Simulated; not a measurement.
Species: K+. Configuration: [He] 2s2 2p5 3s2 3p6 4s1 (not the ground configuration). All-electron calculation, scalar-relativistic Kohn-Sham, LDA (Slater exchange, Perdew-Wang correlation), spin-polarised, spherical densities, finite nucleus; open shells are filled with parallel spins first; Fermi nuclear charge, rms radius 3.4349 fm. Program: a radial shooting solver on a logarithmic mesh with Libxc functionals.

X-ray form factor f0, the Fourier transform of the density (f0(0) = 18):

| sin(theta)/lambda (1/angstrom) | f0 (electrons) |
|---|---|
| 0.05 | 17.468 |
| 0.1 | 16.199 |
| 0.15 | 14.714 |
| 0.2 | 13.253 |
| 0.25 | 11.872 |
| 0.3 | 10.613 |
| 0.4 | 8.614 |
| 0.5 | 7.324 |
| 0.6 | 6.523 |
| 0.8 | 5.493 |
| 1 | 4.588 |
| 1.25 | 3.526 |
| 1.5 | 2.691 |
| 2 | 1.753 |

Time and hardware: the calculation behind this took 0.14 s of wall time on one thread (processor not recorded).
